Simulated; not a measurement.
Consider the silylene formation by 1,1-elimination: `N=CC(F)[SiH3]` → `N=CCF` + `[SiH2]`.

Isolated molecules relaxed with PBE0-D4/def2-TZVP; ΔE leaves out vibrations. CCSD(T)/CBS is the MP2 limit (def2-TZVPP, def2-QZVPP) plus CCSD(T) − MP2 in def2-TZVPP, frozen cores. This one scheme is used for every species. DFT in def2-TZVPP. One conformer a species, not always the lowest.

`N=CC(F)[SiH3]`:

Z-matrix (Å, degrees):
```
C
C 1 1.495
Si 1 1.913 2 111.0
F 1 1.392 2 109.8 3 120.0
H 1 1.097 2 110.1 3 -121.5
N 2 1.263 1 127.2 3 78.9
H 2 1.094 1 114.2 3 -98.4
H 3 1.483 1 108.9 2 56.1
H 3 1.485 1 107.6 2 -63.5
H 3 1.483 1 108.9 2 176.8
H 6 1.023 2 111.5 1 2.7
```

`N=CCF`:

Z-matrix (Å, degrees):
```
C
C 1 1.497
F 1 1.373 2 111.2
H 1 1.096 2 110.1 3 -120.4
H 1 1.096 2 110.1 3 120.4
N 2 1.259 1 126.7 3 0.0
H 2 1.095 1 114.4 3 179.9
H 6 1.023 2 110.0 1 -0.0
```

`[SiH2]`:

Z-matrix (Å, degrees):
```
Si
H 1 1.525
H 1 1.525 2 91.2
```

```csv
level,ΔE (eV)
r2SCANh,2.36
HF/def2-QZVPP,1.91
```

(1) What does CCSD(T)/CBS give? (Best estimate.)

Largest T1 diagnostic among the species: 0.014.

Answers

(1) The program gave: +2.17 eV. The listed levels differ from it by 0.19, -0.26 eV.

The D4 term adds +0.14 eV with B3LYP and +0.08 eV with PBE0; it sums over pairs of atoms, weighted by their polarisabilities, and B3LYP, whose exchange is more repulsive, gets the larger term. Leaving LDA and LC-ωPBE aside and taking each functional with its dispersion term where it has one, the values, not all of them listed here, spread over 0.31 eV, from BLYP-D4 to r2SCAN-D4. LDA lies +0.34 eV from PBE without D4.

CCSD(T)/CBS has its own doubt, a few kJ/mol and more with outer-core shells, so smaller differences from it don't rank the levels.

B3LYP here is the variant with VWN-RPA as its local correlation; programs differ in this.

Wall times of runs on species here (3 to 11 atoms): BLYP-D4/def2-TZVPP single point (3 runs), 0.25 to 1.8 s each; LC-wPBE/def2-TZVPP single point (2 runs), 2 to 2.5 s each; PBE0-D4/def2-TZVPP single point (3 runs), 0.25 to 2.3 s each; PBE0-D4/def2-TZVP relaxation (3 runs), 1.3 to 20 s each; MP2/def2-QZVPP single point (2 runs), 16 to 21 s each; PBE0-D4/def2-TZVP vibrational analysis (3 runs), 0.9 s to 2.4 min each. They ran on 2 to 4 threads of Arm Neoverse V2 (where recorded). Some hosts were shared with other jobs. The program was a development build.
